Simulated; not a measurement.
Results of a calculation; reference values are marked as such.
Species: Ac V. Configuration: [Hg] 6p5.

Level of theory: scalar-relativistic Kohn-Sham, BLYP, spin-polarised, spherical densities, finite nucleus; open shells are filled with parallel spins first (spin-orbit coupling, left out, can overturn this in heavy ions); Fermi nuclear charge, rms radius 5.6697 fm (a radial shooting solver on a logarithmic mesh with Libxc functionals).

Energy parts (eV):
| part | energy |
|---|---|
| total | -699052.38 |
| kinetic | 810623.80 |
| electron-nucleus | -1756692.86 |
| Hartree | 259119.13 |
| exchange-correlation | -12102.46 |

Orbitals (lengths in bohr, moments of r in powers of bohr; r(90%) holds 90 % of the orbital's charge):
orbital  occ.  eigenvalue (eV)      <r>   <1/r>  r(90%)
1s up       1        -107034.3  0.01433   115.7  0.0264
1s down     1        -107034.2  0.01433   115.7  0.0264
2s up       1        -19790.94  0.06021   27.25  0.0939
2s down     1        -19790.92  0.06021   27.25  0.0939
2p up       3        -16636.28  0.05562   23.16  0.0909
2p down     3        -16636.25  0.05562   23.16  0.0909
3s up       1        -4961.804   0.1553   10.07   0.228
3s down     1        -4961.780   0.1553   10.07   0.228
3p up       3        -4077.845   0.1588   8.909   0.237
3p down     3        -4077.818   0.1588   8.909   0.237
3d up       5        -3268.867   0.1442   8.297   0.223
3d down     5        -3268.841   0.1442   8.297   0.223
4s up       1        -1258.961   0.3378   4.381   0.483
4s down     1        -1258.921   0.3378   4.381   0.483
4p up       3        -969.6743   0.3625   3.884   0.524
4p down     3        -969.6322   0.3625   3.884   0.524
4d up       5        -664.3957   0.3773   3.507   0.559
4d down     5        -664.3494   0.3773   3.507   0.559
4f up       7        -335.9359   0.3787   3.154   0.590
4f down     7        -335.8868   0.3787   3.154   0.590
5s up       1        -297.4575   0.7139   1.944    1.01
5s down     1        -297.3529   0.7139   1.944    1.01
5p up       3        -210.0081   0.8040   1.681    1.15
5p down     3        -209.9056   0.8038   1.681    1.15
5d up       5        -114.8585   0.9585   1.375    1.40
5d down     5        -114.6926   0.9571   1.376    1.40
6s up       1         -74.2972    1.568  0.8350    2.22
6s down     1         -73.6077    1.566  0.8374    2.21
6p up       3         -52.6684    1.873  0.6872    2.66
6p down     2         -51.9033    1.876  0.6867    2.67

The highest occupied level is 6p down at -51.903 eV. The density falls to 0.001 e/bohr^3 at r = 3.54 bohr. The spin density at the nucleus is -8.525 e/bohr^3 (1s -1.143, 2s 0.366, 3s 0.412, 4s 0.240, 5s 0.717, 6s -9.117). Summed over all electrons, <r^2> = 46.64 bohr^2, which gives a Langevin (diamagnetic) susceptibility term of -36.9 x 10^-6 cm^3/mol.

The calculation behind this took 0.29 s (wall time) on one thread (processor not recorded).
